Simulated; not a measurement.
Reactions of `OC1=CCO1`.

Program: an electronic-structure code. Geometries: PBE0-D4/def2-TZVP. ΔE: electronic, gas phase. CBS: MP2 limit from def2 TZ/QZ plus the TZ coupled-cluster correction, frozen cores. This one scheme is used for every species, atoms too. Functionals use def2-TZVPP. B3LYP here is the variant with VWN-RPA as its local correlation; programs differ in this. No spin–orbit coupling; open shells (•) take unrestricted orbitals. Spin–orbit coupling would lower the free atoms: a little for C, O. def2 core potentials past Kr. Bonds to Te are less sure, by a few kJ/mol each and by 10 to 20 or more in all where they break to atoms, as the def2 sets lack core-valence functions. One conformer a species, not always the lowest.

```json
{"reaction": "`OC1=CCO1` → `OC1=COC1`", "B3LYP-D4 (kJ/mol)": "51"}
{"reaction": "`OC1=CCO1` → `O=C/C=C\\O`", "B3LYP-D4 (kJ/mol)": "-150"}
{"reaction": "`OC1=CCO1` → 3 C• + 4 H• + 2 O•", "B3LYP-D4 (kJ/mol)": "3791"}
{"reaction": "`OC1=CCO1` + H₂Te → `[TeH]C1=CCO1` + H₂O", "B3LYP-D4 (kJ/mol)": "1"}
{"reaction": "`OC1=CCO1` + HCl → `ClC1=CCO1` + H₂O", "B3LYP-D4 (kJ/mol)": "18"}
{"reaction": "`OC1=CCO1` → `O=CC1CO1`", "B3LYP-D4 (kJ/mol)": "-19"}
{"reaction": "`OC1=CCO1` → `O=C1CCO1`", "B3LYP-D4 (kJ/mol)": "-141"}
```

Problem. Give the CCSD(T)/CBS values in the same order. (Estimate.)

Solution. The calculation gave: 51, -128, 3796, -15, 11, -14, -136 kJ/mol.

Largest T1 diagnostic: 0.018, for `O=C/C=C\O`.

Wall-clock times of runs on species here (2 to 9 atoms): PBE0-D4/def2-TZVPP single point (10 runs), 0.2 to 19 s each; B3LYP-D4/def2-TZVPP single point (10 runs), 0.25 to 27 s each; CCSD(T)/def2-TZVPP single point (10 runs), 0.25 s to 3.5 min each; PBE0-D4/def2-TZVP vibrational analysis (10 runs), 0.8 s to 7.9 min each. They ran on 2 to 4 threads of various Arm Neoverse and Intel Xeon processors (where recorded). Some hosts were shared, and the program was a development build.
